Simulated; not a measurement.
CH₉BSiSn, SMILES `[BH2][SnH]([CH3])[SiH3]`, relaxed with RKS PBE-D4/def2-SVP from a rough embedded geometry. The force threshold is 0.03 eV/Å; the program also tests the step.

Total charge 0; spin multiplicity 1. Sn: def2 effective core potential.

Start:

```xyz
13

B     0.730   -1.328    1.663
Sn    0.644    0.066    0.001
C    -0.230    1.937    0.651
Si   -0.734   -0.926   -1.850
H     0.328   -0.949    2.779
H     1.177   -2.404    1.602
H     2.283    0.340   -0.637
H    -0.222    2.634   -0.260
H    -1.208    1.710    1.020
H     0.426    2.351    1.421
H    -0.852   -0.044   -2.938
H    -2.120   -1.176   -1.283
H    -0.221   -2.211   -2.170
```

| step | energy (eV) | largest force (eV/Å) | largest move (Å) |
| --- | --- | --- | --- |
| 1 | -15556.0442 | 2.407 | 0.000 |
| 2 | -15556.3706 | 0.935 | 0.190 |
| 3 | -15556.4350 | 0.466 | 0.100 |
| 4 | -15556.4558 | 0.366 | 0.200 |
| 5 | -15556.4651 | 0.071 | 0.084 |
| 6 (rejected) | -15556.4604 | 0.165 | 0.150 |
| 7 | -15556.4677 | 0.020 | 0.075 |
| 8 | -15556.4689 | 0.061 | 0.097 |
| 9 | -15556.4693 | 0.075 | 0.027 |
| 10 | -15556.4699 | 0.046 | 0.056 |
| 11 | -15556.4703 | 0.040 | 0.021 |
| 12 | -15556.4706 | 0.006 | 0.023 |

End:

```xyz
13

B     0.766   -1.411    1.754
Sn    0.714    0.086    0.083
C    -0.167    2.016    0.594
Si   -0.797   -0.949   -1.769
H    -0.068   -1.377    2.638
H     1.581   -2.314    1.755
H     2.260    0.363   -0.660
H    -0.245    2.645   -0.313
H    -1.177    1.860    1.020
H     0.466    2.532    1.341
H    -0.881   -0.011   -2.945
H    -2.193   -1.170   -1.247
H    -0.260   -2.270   -2.252
```

Run time 13 s (4 threads of an Intel Xeon Platinum 8559C on a shared host); peak host memory 0.18 GiB.
